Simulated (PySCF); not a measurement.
C$_{2}$H$_{7}$AlCl$_{2}$O$_{2}$ (SMILES COC.[OH][Al]([Cl])[Cl]), singlet, at a GFN2-xTB geometry (such geometries of metal compounds can be far from the true shape); CASSCF(6,6)/STO-3G run with PySCF.

The PySCF input:
```python
from pyscf import gto, scf, mcscf
import numpy

mol = gto.Mole()
mol.atom = '''
    Al   -0.048193    0.673108    0.043906
    Cl    2.010357    0.719100   -0.063213
    Cl   -0.941105    0.631349    1.895617
    O    -0.825283    1.460837   -1.183921
    H    -1.340390    2.040487   -1.720608
    C     0.040196   -1.528512   -1.889774
    O    -0.368090   -1.204852   -0.576764
    C    -0.780375   -2.332211    0.167408
    H    -0.792246   -1.961382   -2.452525
    H     0.357899   -0.598420   -2.356258
    H     0.878471   -2.230672   -1.871819
    H     0.037379   -3.053657    0.256902
    H    -1.639536   -2.810167   -0.313601
    H    -1.064287   -1.977781    1.155931
'''
mol.basis = 'sto-3g'
mol.charge = 0
mol.spin = 0
mol.verbose = 4
mol.build()

mf = scf.RHF(mol)
mf.kernel()
mc = mcscf.CASSCF(mf, 6, 6)
mc.fix_spin_(ss=0.0)
mc.kernel()
occ = numpy.linalg.eigvalsh(mc.fcisolver.make_rdm1(mc.ci, mc.ncas, mc.nelecas))[::-1]
ss = mc.fcisolver.spin_square(mc.ci, mc.ncas, mc.nelecas)[0]
print('natural occupations', occ.round(4), ' <S^2>', round(ss, 4))
```

What the program printed (banner, timings and long lists left out):

```
PySCF version 2.14.0

[INPUT] verbose = 4
[INPUT] num. atoms = 14
[INPUT] num. electrons = 82
[INPUT] charge = 0
[INPUT] spin (= nelec alpha-beta = 2S) = 0
[INPUT] symmetry False subgroup None
[INPUT] Mole.unit = angstrom
[INPUT] Symbol           X                Y                Z      unit          X                Y                Z       unit  Magmom
[...]
nuclear repulsion = 563.61897283199
number of shells = 34
number of NR pGTOs = 162
number of NR cGTOs = 54
basis = sto-3g
ecp = {}

******** <class 'pyscf.scf.hf.RHF'> ********
method = RHF
initial guess = minao
damping factor = 0
level_shift factor = 0
DIIS = <class 'pyscf.scf.diis.CDIIS'>
diis_start_cycle = 1
diis_space = 8
diis_damp = 0
SCF conv_tol = 1e-09
SCF conv_tol_grad = None
SCF max_cycles = 50
direct_scf = True
direct_scf_tol = 1e-13
Set gradient conv threshold to 3.16228e-05
Initial guess from minao.
init E= -1375.09840771393
[...]
cycle= 1 E= -1374.86903588539  delta_E= 0.229  |g|= 0.582  |ddm|=  4.3
[...]
cycle= 2 E= -1374.98890764896  delta_E= -0.12  |g|= 0.136  |ddm|= 0.97
[...]
cycle= 3 E= -1374.99523460223  delta_E= -0.00633  |g|= 0.0277  |ddm|= 0.213
[...]
cycle= 4 E= -1374.99564231547  delta_E= -0.000408  |g|= 0.00357  |ddm|= 0.0605
[...]
cycle= 5 E= -1374.99564943583  delta_E= -7.12e-06  |g|= 0.00102  |ddm|= 0.00824
[...]
cycle= 6 E= -1374.99565000649  delta_E= -5.71e-07  |g|= 0.000186  |ddm|= 0.00219
[...]
cycle= 7 E= -1374.99565003048  delta_E= -2.4e-08  |g|= 3.14e-05  |ddm|= 0.000538
[...]
cycle= 8 E= -1374.99565003112  delta_E= -6.4e-10  |g|= 6.64e-06  |ddm|= 8.49e-05
[...]
Extra cycle  E= -1374.99565003115  delta_E= -3.07e-11  |g|= 2.67e-06  |ddm|= 1.67e-05
converged SCF energy = -1374.99565003115

******** <class 'pyscf.mcscf.mc1step.CASSCF'> ********
CAS (3e+3e, 6o), ncore = 38, nvir = 10
max_cycle_macro = 50
max_cycle_micro = 4
conv_tol = 1e-07
conv_tol_grad = None
orbital rotation max_stepsize = 0.02
orbital rotation threshold for CI restart = 0.01
augmented hessian ah_max_cycle = 30
augmented hessian ah_conv_tol = 1e-12
augmented hessian ah_linear dependence = 1e-14
augmented hessian ah_level shift = 1e-08
augmented hessian ah_start_tol = 2.5
augmented hessian ah_start_cycle = 3
augmented hessian ah_grad_trust_region = 3
kf_trust_region = 3
kf_interval = 4
ci_response_space = 4
ci_grad_trust_region = 3
with_dep4 0
natorb = False
canonicalization = True
sorting_mo_energy = False
ao2mo_level = 2
internal_rotation = False
[...]
CASCI E = -1374.99695834997  S^2 = 0.0000000
[...]
macro iter  22 (  7 JK    2 micro), CASSCF E = -1375.02851511628  dE = -2.76004590e-04  S^2 = 0.0000000
               |grad[o]|=0.00213  |grad[c]|=0.0014  |ddm|=0.00419  |maxRot[o]|=0.0699
macro iter  23 (  7 JK    2 micro), CASSCF E = -1375.02874934498  dE = -2.34228698e-04  S^2 = 0.0000000
               |grad[o]|=0.00208  |grad[c]|=0.00137  |ddm|=0.00439  |maxRot[o]|=0.0699
macro iter  24 (  7 JK    2 micro), CASSCF E = -1375.02895227831  dE = -2.02933333e-04  S^2 = 0.0000000
               |grad[o]|=0.0023  |grad[c]|=0.00148  |ddm|=0.00426  |maxRot[o]|=0.0699
macro iter  25 ( 17 JK    4 micro), CASSCF E = -1375.02911713087  dE = -1.64852556e-04  S^2 = 0.0000000
               |grad[o]|=0.00226  |grad[c]|=0.00814  |ddm|=0.0048  |maxRot[o]|=0.0699
macro iter  26 ( 19 JK    4 micro), CASSCF E = -1375.02916768575  dE = -5.05548753e-05  S^2 = 0.0000000
               |grad[o]|=0.00139  |grad[c]|=0.00421  |ddm|=0.00232  |maxRot[o]|=0.0348
macro iter  27 (  7 JK    2 micro), CASSCF E = -1375.02922516678  dE = -5.74810319e-05  S^2 = 0.0000000
               |grad[o]|=0.000726  |grad[c]|=0.00133  |ddm|=0.00177  |maxRot[o]|=0.0581
macro iter  28 ( 18 JK    4 micro), CASSCF E = -1375.02922671158  dE = -1.54480790e-06  S^2 = 0.0000000
               |grad[o]|=0.000446  |grad[c]|=0.00117  |ddm|=0.000836  |maxRot[o]|=0.014
macro iter  29 ( 20 JK    4 micro), CASSCF E = -1375.02923308515  dE = -6.37356925e-06  S^2 = 0.0000000
               |grad[o]|=0.000291  |grad[c]|=0.00128  |ddm|=0.000371  |maxRot[o]|=0.0137
macro iter  30 (  4 JK    1 micro), CASSCF E = -1375.02923452072  dE = -1.43556122e-06  S^2 = 0.0000000
               |grad[o]|=0.000114  |grad[c]|=0.000746  |ddm|=0.000149  |maxRot[o]|=0.00909
macro iter  31 (  3 JK    1 micro), CASSCF E = -1375.02923469507  dE = -1.74351499e-07  S^2 = 0.0000000
               |grad[o]|=6.53e-05  |grad[c]|=0.000274  |ddm|=4.83e-05  |maxRot[o]|=0.00309
macro iter  32 (  3 JK    1 micro), CASSCF E = -1375.02923471890  dE = -2.38289886e-08  S^2 = 0.0000000
               |grad[o]|=3.39e-05  |grad[c]|=0.000112  |ddm|=2.62e-05  |maxRot[o]|=0.00105
1-step CASSCF converged in  32 macro (494 JK 104 micro) steps
CASSCF canonicalization
Density matrix diagonal elements [1.99173792 1.98073054 1.99022717 0.01352154 0.01661094 0.00717189]
CASSCF energy = -1375.02923471890
CASCI E = -1375.02923471890  E(CI) = -9.80047619358515  S^2 = 0.0000000
natural occupations [1.9924 1.9919 1.9796 0.0187 0.012  0.0054]  <S^2> 0.0
```
